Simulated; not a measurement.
Ac38+, 51 electrons, occupied as [Kr] 4d10 4f5.

Method: Dirac Kohn-Sham, LDA (Slater exchange, Perdew-Wang correlation), spin-unpolarised, spherical densities, finite nucleus; open shells fill j = l - 1/2 first; Fermi nuclear charge, rms radius 5.6697 fm; computed with a radial shooting solver on a logarithmic mesh with Libxc functionals.

Energy parts (eV):
part                       energy
total                  -678678.71
kinetic                 820213.15
electron-nucleus      -1663126.71
Hartree                 174477.88
exchange-correlation    -10243.03

Orbitals (lengths in bohr, moments of r in powers of bohr; <r^-3> diverges for s and p1/2):
1s1/2: occ. 2; eigenvalue (eV) -108160.2; <r> 0.01434; <r^2> 0.0002878; <1/r> 115.5; small-component weight 1.18e-01
2s1/2: occ. 2; eigenvalue (eV) -21153.29; <r> 0.05949; <r^2> 0.004261; <1/r> 29.01; small-component weight 2.76e-02
2p1/2: occ. 2; eigenvalue (eV) -20451.76; <r> 0.04834; <r^2> 0.002952; <1/r> 28.99; small-component weight 2.77e-02
2p3/2: occ. 4; eigenvalue (eV) -17204.76; <r> 0.05815; <r^2> 0.004120; <1/r> 21.93; <r^-3> 31320; small-component weight 2.38e-02
3s1/2: occ. 2; eigenvalue (eV) -6363.964; <r> 0.1542; <r^2> 0.02735; <1/r> 10.63; small-component weight 9.48e-03
3p1/2: occ. 2; eigenvalue (eV) -6043.303; <r> 0.1450; <r^2> 0.02461; <1/r> 10.55; small-component weight 9.44e-03
3p3/2: occ. 4; eigenvalue (eV) -5295.407; <r> 0.1624; <r^2> 0.03062; <1/r> 8.693; <r^-3> 7739; small-component weight 8.30e-03
3d3/2: occ. 4; eigenvalue (eV) -4776.503; <r> 0.1403; <r^2> 0.02305; <1/r> 8.587; <r^-3> 1370; small-component weight 8.17e-03
3d5/2: occ. 6; eigenvalue (eV) -4621.840; <r> 0.1454; <r^2> 0.02465; <1/r> 8.200; <r^-3> 1075; small-component weight 7.87e-03
4s1/2: occ. 2; eigenvalue (eV) -2560.547; <r> 0.3241; <r^2> 0.1185; <1/r> 4.778; small-component weight 3.73e-03
4p1/2: occ. 2; eigenvalue (eV) -2416.939; <r> 0.3209; <r^2> 0.1170; <1/r> 4.689; small-component weight 3.65e-03
4p3/2: occ. 4; eigenvalue (eV) -2200.449; <r> 0.3506; <r^2> 0.1392; <1/r> 4.057; <r^-3> 2294; small-component weight 3.25e-03
4d3/2: occ. 4; eigenvalue (eV) -1969.927; <r> 0.3416; <r^2> 0.1338; <1/r> 3.916; <r^-3> 393.1; small-component weight 3.08e-03
4d5/2: occ. 6; eigenvalue (eV) -1927.039; <r> 0.3499; <r^2> 0.1402; <1/r> 3.785; <r^-3> 303.3; small-component weight 2.98e-03
4f5/2: occ. 5; eigenvalue (eV) -1637.873; <r> 0.3245; <r^2> 0.1203; <1/r> 3.581; <r^-3> 79.15; small-component weight 2.69e-03
4f7/2: occ. 0; eigenvalue (eV) -1625.621; <r> 0.3281; <r^2> 0.1228; <1/r> 3.534; <r^-3> 74.87; small-component weight 2.65e-03
5s1/2: occ. 0; eigenvalue (eV) -1351.705; <r> 0.5875; <r^2> 0.3852; <1/r> 2.543; small-component weight 1.74e-03
5p1/2: occ. 0; eigenvalue (eV) -1286.029; <r> 0.5937; <r^2> 0.3949; <1/r> 2.484; small-component weight 1.69e-03
5p3/2: occ. 0; eigenvalue (eV) -1204.279; <r> 0.6336; <r^2> 0.4496; <1/r> 2.243; <r^-3> 890.7; small-component weight 1.57e-03
5d3/2: occ. 0; eigenvalue (eV) -1099.566; <r> 0.6435; <r^2> 0.4674; <1/r> 2.151; <r^-3> 152.3; small-component weight 1.47e-03
5d5/2: occ. 0; eigenvalue (eV) -1082.976; <r> 0.6541; <r^2> 0.4827; <1/r> 2.102; <r^-3> 118.2; small-component weight 1.44e-03

The highest occupied level is 4f5/2 at -1637.9 eV. For comparison, the ionisation energy in NIST's Atomic Spectra Database is 1680 eV (theoretical). In exact Kohn-Sham theory the highest level is minus the ionisation energy, but local and semilocal functionals leave it too shallow, through self-interaction and a potential that decays too fast; potentials with the right tail come closer.

Beside tabulated values, note that spin-unpolarised runs miss the spin-polarisation part of the exchange energy of open shells.

Time and hardware: the run behind this took 0.12 s (wall time) on one thread (processor not recorded).
